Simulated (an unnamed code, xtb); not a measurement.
## Ligand exchange: CH3I + ICl → I2 + CH3Cl

Species: CH3I `CI`, singlet; ICl (iodine monochloride), singlet; I2, singlet; CH3Cl (chloromethane) `CCl`, singlet. The partners trade CH3 for I: I–CH3 and Cl–I bonds give way to I–I and Cl–CH3.

Shapes, held fixed at every level: PBE0-D4/def2-TZVP. Programs: unnamed code, xtb 6.7.1. The zero-point and thermal change to 298 K, harmonic and unscaled (PBE0-D4/def2-TZVP), is +2.2 kJ/mol.

(1) Estimate the reaction enthalpy at 298 K.

## Answers

(1) From tabulated heats of formation (Active Thermochemical Tables), ΔH(298 K) = -52.6 kJ/mol. Nearest: B2PLYP/def2-TZVPP (+0.4); farthest: GFN1-xTB (-13.7). 7 of 9 levels lie within 10 kJ/mol. For atoms past krypton def2 sets carry core potentials with scalar relativity. Correlated rows may include outer-core shells of I, which these sets cover unevenly. Core time is wall time times threads, on shared x86 and Arm servers, and rough.

```csv
level,kind,ΔH (kJ/mol),computed − measured,core time (all species)
GFN1-xTB,semi-empirical,-66.3,-13.7,–
SPW92/def2-TZVPP,LDA,-53.0,-0.5,5.7 s
r2SCAN-D4/def2-TZVPP,meta-GGA,-53.9,-1.4,19 s
BHLYP-D4/def2-TZVPP,global hybrid,-59.1,-6.6,12 s
PBE0-D4/def2-TZVPP,global hybrid,-56.2,-3.6,9.9 s
B2PLYP/def2-TZVPP,double hybrid,-52.1,+0.4,18 s
MP2/def2-SVP,perturbation theory,-64.6,-12.1,–
CCSD(T)/def2-SVP,coupled cluster or CI,-61.2,-8.6,7.9 s
CCSD(T)/def2-TZVPP,coupled cluster or CI,-47.9,+4.6,57 s
```

Hardware: 51 timed runs behind this, on 1 to 4 threads of various AMD EPYC, Arm Neoverse and Intel Xeon processors (where recorded). Some hosts were shared with other jobs. The unnamed code was a development build.
